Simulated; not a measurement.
Np, configuration [Rn] 5f4 6d2 7s1 (not the ground configuration). Method: scalar-relativistic Kohn-Sham, PW91, spin-polarised, spherical densities, finite nucleus; open shells are filled with parallel spins first (spin-orbit coupling, left out, can overturn this in heavy ions); Fermi nuclear charge, rms radius 5.7436 fm; computed with a radial shooting solver on a logarithmic mesh with Libxc functionals.

Unscreened Slater integrals over Kohn-Sham orbitals (hartree). They are taken over the spin-up orbitals.

integral      value
F0(6d,6d)   0.27860
F2(6d,6d)   0.14021
F4(6d,6d)  0.090816
F0(6d,5f)   0.35477
F2(6d,5f)   0.11110
F4(6d,5f)  0.058842
G1(6d,5f)  0.073357
G3(6d,5f)  0.051278
G5(6d,5f)  0.037627
F0(6d,7s)   0.24566
G2(6d,7s)   0.10083
F0(6d,6p)   0.34434
F2(6d,6p)   0.14645
G1(6d,6p)   0.14921
G3(6d,6p)  0.092523
F0(5f,5f)   0.64991
F2(5f,5f)   0.31552
F4(5f,5f)   0.20339
F6(5f,5f)   0.14836
F0(5f,7s)   0.28634
G3(5f,7s)  0.019730
F0(5f,6p)   0.55159
F2(5f,6p)   0.25218
G2(5f,6p)   0.18102
G4(5f,6p)   0.13073
F0(7s,7s)   0.22706
F0(7s,6p)   0.28031
G1(7s,6p)  0.026545
F0(6p,6p)   0.50403
F2(6p,6p)   0.27451

Derived for the open shells (J is the average intra-shell exchange parameter used in DFT+U). 5f: F4/F2 = 0.645, F6/F2 = 0.470, J = (286 F2 + 195 F4 + 250 F6)/6435 = 0.02595 hartree. 6d: Racah B = F2/49 - 5 F4/441 = 0.001832 hartree, C = 35 F4/441 = 0.007208 hartree, C/B = 3.94, F4/F2 = 0.648, J = (F2 + F4)/14 = 0.01650 hartree.

Timing: the calculation behind this took 0.35 s (wall time) on one thread (processor not recorded).
